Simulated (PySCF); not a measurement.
Computed with PBE-D3(BJ)/def2-TZVP // PBE0-D3(BJ)/def2-SVP run with PySCF 2.14.0. Gas-phase values, no solvent. One relaxed conformer stands for a flexible species; it need not be the lowest. 

Reference species: [Ga(H)3(NH3)] (neutral, multiplicity 1).

| Property | Result |
|---|---|
| HOMO–LUMO gap | 5.14 eV |
| HOMO | -6.22 eV |

Changed species: [Ga(H)3(pyridine)] (adduct with pyridine; the reference has adduct with NH3).

Question: Give the shifts of the HOMO–LUMO gap and HOMO.

Answer: the HOMO–LUMO gap falls by 2.01 eV, to 3.13 eV; the HOMO increases by 0.23 eV, to -5.99 eV.
